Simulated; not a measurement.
The numbers below are computed, except where a source is named.
All-electron atom: the carbon ion C4+ in [He] (the NIST ground configuration). Level of theory: Dirac Kohn-Sham, HCTH/407, spin-unpolarised, spherical densities, finite nucleus; Fermi nuclear charge, rms radius 2.4702 fm (a radial shooting solver on a logarithmic mesh with Libxc functionals).

Radial electron density D(r) = 4 pi r^2 rho(r):

```
   r/bohr * D(r) (the largest magnitude, 6.04, reaches the edge; | marks zero)
  0.01056 |*
  0.01134 | *
  0.01229 | *
  0.01331 | *
  0.01431 | *
   0.0155 |  *
  0.01665 |  *
  0.01804 |   *
  0.01954 |   *
    0.021 |    *
  0.02275 |     *
  0.02445 |     *
  0.02649 |      *
  0.02869 |       *
  0.03083 |        *
   0.0334 |          *
   0.0359 |           *
  0.03889 |            *
  0.04212 |              *
  0.04527 |                *
  0.04904 |                  *
   0.0527 |                    *
  0.05709 |                      *
  0.06185 |                         *
  0.06646 |                           *
    0.072 |                              *
  0.07737 |                                 *
  0.08382 |                                   *
   0.0908 |                                      *
  0.09758 |                                         *
   0.1057 |                                            *
   0.1145 |                                               *
   0.1231 |                                                 *
   0.1333 |                                                   *
   0.1433 |                                                    *
   0.1552 |                                                     *
   0.1681 |                                                      *
   0.1807 |                                                      *
   0.1957 |                                                     *
   0.2103 |                                                    *
   0.2278 |                                                  *
   0.2468 |                                               *
   0.2652 |                                            *
   0.2873 |                                        *
   0.3088 |                                    *
   0.3345 |                                *
   0.3624 |                           *
   0.3894 |                       *
   0.4218 |                   *
   0.4533 |               *
   0.4911 |           *
    0.532 |        *
   0.5717 |      *
   0.6193 |    *
   0.6656 |  *
    0.721 | *
    0.781 |*
   0.8394 |*
   0.9093 *
   0.9771 *
    1.059 *
```

D(r) has 1 maximum, at r = 0.174 bohr.

Run time: the run behind this took 0.02 s of wall time on one thread (processor not recorded).
